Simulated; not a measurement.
Consider the redistribution: `[SiH3][SiH2]S[SiH3]` + `[CH3][AlH][BH]O` → `[CH3][AlH][SiH2]S[SiH3]` + `OB[SiH3]`.

Program: an electronic-structure code. Geometries: PBE0-D4/def2-TZVP. ΔE: electronic, gas phase. CBS: MP2 limit from def2 TZ/QZ plus the TZ coupled-cluster correction, frozen cores. One conformer a species, not always the lowest. Close contacts that the SMILES don't draw, and that count in the energies: H···Al 1.98 Å in `[CH3][AlH][SiH2]S[SiH3]`.

```csv
species,CCSD(T)/CBS(def2) energy (Eh)
`[SiH3][SiH2]S[SiH3]`,-1269.85848
`[CH3][AlH][BH]O`,-383.66285
`[CH3][AlH][SiH2]S[SiH3]`,-1261.46273
`OB[SiH3]`,-392.07510
```

Problem. Work out ΔE.

Solution. ΔE = (-1261.46273) + (-392.07510) − (-1269.85848) − (-383.66285) = -0.01650 Eh = -43.3 kJ/mol.

Problem. What do rigid-rotor, harmonic-oscillator terms from PBE0-D4/def2-TZVP frequencies (298.15 K, 1 bar) make of the CCSD(T)/CBS value? (Estimate.)

Solution. Computed: ΔZPE = +2.9 kJ/mol, ΔH = -42.6 kJ/mol, ΔS = -36 J/(mol·K), ΔG = -31.8 kJ/mol. Modes under 50 cm⁻¹ make the entropy rough.

Largest T1 diagnostic among the species: 0.014.

In def2-TZVPP, CCSD(T) changes the Hartree–Fock value by −19.8 kJ/mol (the triples alone add −3.4 kJ/mol) and MP2 changes it by −20.7 kJ/mol. Leaving LDA and LC-ωPBE aside and taking each functional with its dispersion term where it has one, the values, not all of them listed here, spread over 12.3 kJ/mol, from PBE-D4 to B2PLYP. LDA lies −13.1 kJ/mol from PBE without D4. The D4 term adds −4.9 kJ/mol with B3LYP and −2.6 kJ/mol with PBE0; it sums over pairs of atoms, weighted by their polarisabilities, and B3LYP, whose exchange is more repulsive, gets the larger term.

B3LYP here is the variant with VWN-RPA as its local correlation; programs differ in this.

Wall times of runs on species here (8 to 14 atoms): PBE-D4/def2-TZVPP single point (4 runs), 1.8 to 3.6 s each; PBE0-D4/def2-TZVPP single point (4 runs), 1.9 to 5 s each; PBE0-D4/def2-TZVP relaxation (4 runs), 19 s to 4.4 min each; PBE0-D4/def2-TZVP vibrational analysis (4 runs), 57 s to 3.8 min each. They ran on 2 to 4 threads of Arm Neoverse V1 or Arm Neoverse V2 (where recorded). Some hosts were shared, so the times are rough. The program was a development build.
